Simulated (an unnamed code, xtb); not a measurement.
## Two structures of C5H11B

Structure a: `B[C@@H](C)CC=C`, a singlet. Structure b: a singlet given by its coordinates. Both are isolated molecules in the gas phase, relaxed with PBE-D3(BJ)/def2-SVP; the shapes shown needn't be the lowest conformers.

a (Å):

```xyz
17

C    -0.4961    0.2486   -1.5026
C    -0.7336   -0.7905   -0.4018
C    -0.1388   -0.3797   -2.8691
C    -1.3127   -1.0825   -3.4928
C    -1.3818   -2.3936   -3.7797
B    -1.3670    1.5329   -1.5131
H    -1.4111    2.2373   -2.5088
H    -1.8976    1.9280   -0.4890
H     0.4013    0.8813   -1.1939
H    -0.9507   -0.3128    0.5737
H     0.1391   -1.4648   -0.2724
H    -1.6000   -1.4316   -0.6637
H     0.7073   -1.0933   -2.7626
H     0.2002    0.4295   -3.5526
H    -2.1885   -0.4395   -3.7073
H    -2.2807   -2.8407   -4.2321
H    -0.5335   -3.0691   -3.5762
```

b (Å):

```tsv
atom	x (Å)	y (Å)	z (Å)
C	-1.2091	-0.2688	-0.2137
C	-1.7040	0.0090	1.1803
C	-1.3274	0.8820	-1.1802
C	-0.8814	-1.5653	-0.5894
C	-0.0196	-1.8865	-1.7444
B	0.8415	-1.0627	-0.6485
H	1.1591	0.0692	-0.9525
H	1.4084	-1.6090	0.2787
H	-1.6290	-0.8787	1.8368
H	-1.1222	0.8340	1.6421
H	-2.7635	0.3457	1.1591
H	-0.8391	1.7956	-0.7866
H	-2.4057	1.1237	-1.3111
H	-0.9020	0.6597	-2.1749
H	-1.0085	-2.3465	0.1777
H	-0.2126	-1.3560	-2.6906
H	0.1717	-2.9626	-1.8751
```

Close contacts (Å): C1–C2 1.51, C1–C3 1.51, C1–C4 1.39, C4–C5 1.48, C4–B6 1.80, C5–B6 1.62, C2–H9 1.11, C2–H10 1.11, C2–H11 1.11, C3–H12 1.11, C3–H13 1.11, C3–H14 1.10, C4–H15 1.10, C5–H16 1.10, C5–H17 1.10, B6–H7 1.21, B6–H8 1.22.

Energies in hartree; the thermal terms are from GFN2-xTB frequencies at re-optimised GFN2-xTB minima (ideal gas, soft modes damped towards free rotors, one conformer each, 298.15 K, 1 atm) and include the zero-point energy:

|  | a | b |
| --- | --- | --- |
| E, CCSD(T)/def2-SVP | −221.113931 | −221.126130 |
| E, MP2/def2-SVP | −221.007221 | −221.025292 |
| E, MP2/def2-TZVPP | −221.412915 | −221.431810 |
| zero-point energy | 0.144392 | 0.144982 |
| H(298 K) − E | 0.153556 | 0.154226 |
| G(298 K) − E | 0.112473 | 0.113026 |

Q: Correct the CCSD(T) difference for the basis set by the MP2 change, then work out ΔE, ΔE₀, ΔH and ΔG for a → b in kcal/mol (1 Eh = 627.51 kcal/mol) and the equilibrium ratio [b]/[a].

A: 1. Differences b − a: CCSD(T) −0.012199, MP2 in the small set −0.018071, MP2 in the large set −0.018895 Eh.
2. ΔE = −0.012199 + (−0.018895 − (−0.018071)) = −0.013023 Eh = −8.17 kcal/mol.
3. ΔE₀ = ΔE + ΔZPE = −0.013023 + (+0.000590) Eh = −7.80 kcal/mol.
4. ΔH = ΔE + (+0.000670) Eh = −7.75 kcal/mol.
5. ΔG = ΔE + (+0.000553) Eh = −7.83 kcal/mol, so ΔS = (ΔH − ΔG)/T = +1.0 J/(mol K).
6. kT = 0.9442 mEh, so K = [b]/[a] = exp(−ΔG/kT) = exp(+13.21) ≈ 5.4 × 10^5.

Structure b is favoured at this temperature. An error of 1 kcal/mol in ΔG would change K by a factor of 5.4. HF/def2-SVP gave ΔE the other sign. Mirror images and further conformers aren't counted.

Other levels gave ΔE = −13.9 (PBE-D3(BJ)/def2-SVP); +2.2 (HF/def2-SVP); −11.3 (MP2/def2-SVP); −7.7 (CCSD(T)/def2-SVP) kcal/mol. The correlated steps freeze 6 core orbitals. Programs: unnamed code, xtb 6.7.1.

Wall times with 17 atoms in the input: unnamed code (10 runs), 0.61 to 76 s each. They ran on 2 threads of Intel Xeon Platinum 8259CL (Skylake/Cascade Lake). The times give a sense of scale. The hosts were shared with other jobs. The unnamed code was a development build.
